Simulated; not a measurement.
Basis sets compared for [Re(1,7-C2B9H11)(CO)3]- (C₅H₁₁B₉O₃Re⁻). The state is a singlet with charge -1. Geometry PBE-D4/def2-SVP. The program on 2 threads of AMD EPYC 7R13 on a shared host and a share (18 GiB) of an NVIDIA H100 80GB HBM3; times are rough, and most runs start from earlier orbitals.

```csv
atom,x (Å),y (Å),z (Å)
B1,-0.388,-1.084,2.155
B2,-1.070,0.517,1.766
B3,-1.675,-0.925,0.932
B4,1.165,-1.230,1.281
B5,-1.352,0.563,0.008
B6,-0.297,-2.005,0.637
B7,1.442,0.287,0.369
B8,0.827,-1.176,-0.478
B9,0.682,0.325,1.986
C10,-0.879,-0.958,-0.574
C11,0.043,1.238,0.697
C12,0.763,-0.078,-3.268
C13,1.672,2.113,-2.004
C14,-0.979,1.895,-2.576
O15,1.027,-0.688,-4.237
O16,2.520,2.910,-2.161
O17,-1.811,2.540,-3.095
Re18,0.316,0.811,-1.630
H19,-1.465,-1.464,-1.353
H20,0.125,2.324,0.839
H21,-0.600,-1.615,3.226
H22,-1.734,1.211,2.504
H23,-2.807,-1.346,1.025
H24,2.090,-1.877,1.727
H25,-2.328,1.180,-0.351
H26,-0.479,-3.198,0.526
H27,2.550,0.781,0.366
H28,1.403,-1.949,-1.214
H29,1.241,0.898,2.897
```

In the def2 sets Re takes a core potential; there is no spin–orbit coupling. Single mean-field runs in def2-TZVP are fitted with def2-universal-jkfit.

| level | functions | energy (Eh) | HOMO (eV) | LUMO (eV) | wall time |
| --- | --- | --- | --- | --- | --- |
| PBE-D4/def2-SVP | 325 | -723.9921 | -2.22 | 1.46 | 3.1 s |
| PBE0-D4/def2-SVP | 325 | -723.9869 | -3.23 | 2.26 | 2.9 s |

(1) Estimate the rows for PBE-D4/def2-TZVP (with forces), PBE0-D4/def2-TZVP.

## Answers

(1) 
```csv
level,functions,energy (Eh),HOMO (eV),LUMO (eV),wall time
PBE-D4/def2-TZVP (with forces),633,-724.7108,-2.35,1.29,4.8 s
PBE0-D4/def2-TZVP,633,-724.7002,-3.30,2.15,3.8 s
```
